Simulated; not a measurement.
**Molecular dynamics of AsH₆N**

Input file:

```yaml
crystal:
  periodic: [false, false, false]
  atoms:
    - { symbol: "N", position_ang: [0.069275, 0.110986, -1.502908] }
    - { symbol: H, position_ang: [0.773851, -0.516619, -1.91482] }
    - { symbol: H, position_ang: [-0.803872, -0.092634, -2.009235] }
    - { symbol: H, position_ang: [0.344113, 1.056633, -1.803637] }
    - { symbol: As, position_ang: [0.32552, 0.288859, 1.553337] }
    - { symbol: H, position_ang: [-1.192502, 0.341383, 1.32177] }
    - { symbol: H, position_ang: [0.36639, -1.222958, 1.280829] }
    - { symbol: H, position_ang: [0.117226, 0.03425, 3.074665] }
basis:
  gaussian: { orbitals: def2-SVP }
hamiltonian:
  xc: pbe
  dispersion: d4
md:
  timestep: 0.25
  n_steps: 100
  ensemble: nvt_langevin
  temperature: 1000.0
  initial_velocities: maxwell_boltzmann
  seed: 846308
  friction: 0.001
  masses: [{ species: H, mass: 2.014 }]
scf:
  lower_state_search: "off"
```

Command:

```bash
$ dft run input.yaml --threads 1 --pin off --max-ram 2048MiB --backend cpu --events-out ev --progress --plain --runs-dir out
```

It starts from a relaxed structure.

Output, in part (one step line in 2, the closing report, with atoms numbered from 0):

```
md step     0: t =     0.00 fs  T =   875.0 K  F+E_penalty+E_count = -62408.77236779 eV  E_kin = 0.904820 eV  (16 SCF iters)
md step     2: t =     0.50 fs  T =   859.7 K  F+E_penalty+E_count = -62408.76145730 eV  E_kin = 0.889003 eV  (20 SCF iters)
md step     4: t =     1.00 fs  T =   830.2 K  F+E_penalty+E_count = -62408.72870312 eV  E_kin = 0.858525 eV  (20 SCF iters)
md step     6: t =     1.50 fs  T =   786.3 K  F+E_penalty+E_count = -62408.67788445 eV  E_kin = 0.813096 eV  (20 SCF iters)
md step     8: t =     2.00 fs  T =   725.8 K  F+E_penalty+E_count = -62408.61928121 eV  E_kin = 0.750510 eV  (20 SCF iters)
md step    10: t =     2.50 fs  T =   669.7 K  F+E_penalty+E_count = -62408.56641612 eV  E_kin = 0.692522 eV  (20 SCF iters)
md step    12: t =     3.00 fs  T =   620.6 K  F+E_penalty+E_count = -62408.52535687 eV  E_kin = 0.641737 eV  (20 SCF iters)
md step    14: t =     3.50 fs  T =   583.9 K  F+E_penalty+E_count = -62408.50254000 eV  E_kin = 0.603774 eV  (20 SCF iters)
md step    16: t =     4.00 fs  T =   595.3 K  F+E_penalty+E_count = -62408.49690048 eV  E_kin = 0.615631 eV  (20 SCF iters)
md step    18: t =     4.50 fs  T =   613.9 K  F+E_penalty+E_count = -62408.50271892 eV  E_kin = 0.634832 eV  (20 SCF iters)
md step    20: t =     5.00 fs  T =   611.0 K  F+E_penalty+E_count = -62408.51349408 eV  E_kin = 0.631812 eV  (20 SCF iters)
md step    22: t =     5.50 fs  T =   616.2 K  F+E_penalty+E_count = -62408.52075845 eV  E_kin = 0.637163 eV  (20 SCF iters)
md step    24: t =     6.00 fs  T =   617.3 K  F+E_penalty+E_count = -62408.52098990 eV  E_kin = 0.638339 eV  (20 SCF iters)
md step    26: t =     6.50 fs  T =   601.9 K  F+E_penalty+E_count = -62408.51362983 eV  E_kin = 0.622380 eV  (19 SCF iters)
md step    28: t =     7.00 fs  T =   603.6 K  F+E_penalty+E_count = -62408.49764949 eV  E_kin = 0.624198 eV  (19 SCF iters)
md step    30: t =     7.50 fs  T =   595.7 K  F+E_penalty+E_count = -62408.47405001 eV  E_kin = 0.616042 eV  (20 SCF iters)
md step    32: t =     8.00 fs  T =   557.0 K  F+E_penalty+E_count = -62408.44651040 eV  E_kin = 0.575985 eV  (20 SCF iters)
md step    34: t =     8.50 fs  T =   532.0 K  F+E_penalty+E_count = -62408.41871767 eV  E_kin = 0.550154 eV  (20 SCF iters)
md step    36: t =     9.00 fs  T =   507.1 K  F+E_penalty+E_count = -62408.39251144 eV  E_kin = 0.524427 eV  (20 SCF iters)
md step    38: t =     9.50 fs  T =   495.0 K  F+E_penalty+E_count = -62408.37225118 eV  E_kin = 0.511921 eV  (20 SCF iters)
md step    40: t =    10.00 fs  T =   475.1 K  F+E_penalty+E_count = -62408.36062907 eV  E_kin = 0.491261 eV  (20 SCF iters)
md step    42: t =    10.50 fs  T =   470.1 K  F+E_penalty+E_count = -62408.35919630 eV  E_kin = 0.486157 eV  (20 SCF iters)
md step    44: t =    11.00 fs  T =   464.8 K  F+E_penalty+E_count = -62408.36875167 eV  E_kin = 0.480656 eV  (20 SCF iters)
md step    46: t =    11.50 fs  T =   456.4 K  F+E_penalty+E_count = -62408.38695332 eV  E_kin = 0.472002 eV  (20 SCF iters)
md step    48: t =    12.00 fs  T =   488.0 K  F+E_penalty+E_count = -62408.41118976 eV  E_kin = 0.504649 eV  (20 SCF iters)
md step    50: t =    12.50 fs  T =   509.3 K  F+E_penalty+E_count = -62408.43770807 eV  E_kin = 0.526610 eV  (21 SCF iters)
md step    52: t =    13.00 fs  T =   525.2 K  F+E_penalty+E_count = -62408.45969383 eV  E_kin = 0.543119 eV  (21 SCF iters)
md step    54: t =    13.50 fs  T =   526.9 K  F+E_penalty+E_count = -62408.47186077 eV  E_kin = 0.544817 eV  (21 SCF iters)
md step    56: t =    14.00 fs  T =   519.0 K  F+E_penalty+E_count = -62408.47058662 eV  E_kin = 0.536699 eV  (21 SCF iters)
md step    58: t =    14.50 fs  T =   525.1 K  F+E_penalty+E_count = -62408.45525352 eV  E_kin = 0.542975 eV  (21 SCF iters)
md step    60: t =    15.00 fs  T =   494.9 K  F+E_penalty+E_count = -62408.42765880 eV  E_kin = 0.511748 eV  (21 SCF iters)
md step    62: t =    15.50 fs  T =   470.1 K  F+E_penalty+E_count = -62408.39524894 eV  E_kin = 0.486156 eV  (21 SCF iters)
md step    64: t =    16.00 fs  T =   444.3 K  F+E_penalty+E_count = -62408.36764151 eV  E_kin = 0.459400 eV  (21 SCF iters)
md step    66: t =    16.50 fs  T =   425.8 K  F+E_penalty+E_count = -62408.35188734 eV  E_kin = 0.440290 eV  (21 SCF iters)
md step    68: t =    17.00 fs  T =   424.8 K  F+E_penalty+E_count = -62408.35625777 eV  E_kin = 0.439313 eV  (21 SCF iters)
md step    70: t =    17.50 fs  T =   459.9 K  F+E_penalty+E_count = -62408.38244903 eV  E_kin = 0.475563 eV  (20 SCF iters)
md step    72: t =    18.00 fs  T =   500.4 K  F+E_penalty+E_count = -62408.42666751 eV  E_kin = 0.517493 eV  (20 SCF iters)
md step    74: t =    18.50 fs  T =   549.6 K  F+E_penalty+E_count = -62408.47807858 eV  E_kin = 0.568311 eV  (20 SCF iters)
md step    76: t =    19.00 fs  T =   605.5 K  F+E_penalty+E_count = -62408.52569720 eV  E_kin = 0.626164 eV  (20 SCF iters)
md step    78: t =    19.50 fs  T =   635.0 K  F+E_penalty+E_count = -62408.56118180 eV  E_kin = 0.656657 eV  (20 SCF iters)
md step    80: t =    20.00 fs  T =   663.2 K  F+E_penalty+E_count = -62408.58010709 eV  E_kin = 0.685768 eV  (20 SCF iters)
md step    82: t =    20.50 fs  T =   669.7 K  F+E_penalty+E_count = -62408.58197639 eV  E_kin = 0.692534 eV  (20 SCF iters)
md step    84: t =    21.00 fs  T =   668.8 K  F+E_penalty+E_count = -62408.56811948 eV  E_kin = 0.691585 eV  (20 SCF iters)
md step    86: t =    21.50 fs  T =   669.7 K  F+E_penalty+E_count = -62408.54283262 eV  E_kin = 0.692558 eV  (20 SCF iters)
md step    88: t =    22.00 fs  T =   651.3 K  F+E_penalty+E_count = -62408.51140773 eV  E_kin = 0.673506 eV  (20 SCF iters)
md step    90: t =    22.50 fs  T =   637.4 K  F+E_penalty+E_count = -62408.47886112 eV  E_kin = 0.659138 eV  (20 SCF iters)
md step    92: t =    23.00 fs  T =   619.4 K  F+E_penalty+E_count = -62408.44968319 eV  E_kin = 0.640483 eV  (21 SCF iters)
md step    94: t =    23.50 fs  T =   592.1 K  F+E_penalty+E_count = -62408.42936158 eV  E_kin = 0.612320 eV  (21 SCF iters)
md step    96: t =    24.00 fs  T =   586.7 K  F+E_penalty+E_count = -62408.42115225 eV  E_kin = 0.606695 eV  (21 SCF iters)
md step    98: t =    24.50 fs  T =   592.3 K  F+E_penalty+E_count = -62408.42719984 eV  E_kin = 0.612493 eV  (21 SCF iters)
md step   100: t =    25.00 fs  T =   618.7 K  F+E_penalty+E_count = -62408.44592648 eV  E_kin = 0.639784 eV  (19 SCF iters)
Total energy: -62408.44595910 eV, -2293.4680870329 hartree
Atom 0 at     0.199897    -0.004038    -1.713882 Å, force     2.807152     2.198901    -0.105863 eV/Å
Atom 1 at     1.019321    -0.642353    -1.486212 Å, force    -1.436349     0.395725    -0.664746 eV/Å
Atom 2 at    -0.553001    -0.412279    -2.246971 Å, force    -0.144962    -0.741834    -0.496011 eV/Å
Atom 3 at     0.655623     0.792554    -2.330634 Å, force    -1.191449    -1.867714     1.343427 eV/Å
Atom 4 at     0.276052     0.339008     1.609512 Å, force     0.253699     1.653749     0.192153 eV/Å
Atom 5 at    -1.139854     0.207472     1.120538 Å, force    -0.557082    -0.000259    -0.108299 eV/Å
Atom 6 at     0.539108    -1.062505     1.308866 Å, force     0.353652    -1.605453    -0.364714 eV/Å
Atom 7 at    -0.104913    -0.023211     3.051543 Å, force    -0.084661    -0.033116     0.204053 eV/Å
Dipole moment:     0.055444    -0.178709    -0.426767 e Å
```

All steps were run. The mean temperature of the second half is 44 % below the set value. A run of 0.025 ps of so small a system gives no equilibrium averages.

The same pairs are bonded in the first frame and the last. Pairs count as bonded within 1.25 times the sum of covalent radii (0.12 Å more for H–H).

Last frame:

```xyz
8
Properties=species:S:1:pos:R:3
N 0.200 -0.004 -1.714
H 1.019 -0.642 -1.486
H -0.553 -0.412 -2.247
H 0.656 0.793 -2.331
As 0.276 0.339 1.609
H -1.140 0.207 1.121
H 0.539 -1.062 1.309
H -0.105 -0.023 3.051
```

The run took 55 s on 1 thread of Intel(R) Xeon(R) 6975P-C (Granite Rapids), on a shared host, peak memory 0.12 GiB.
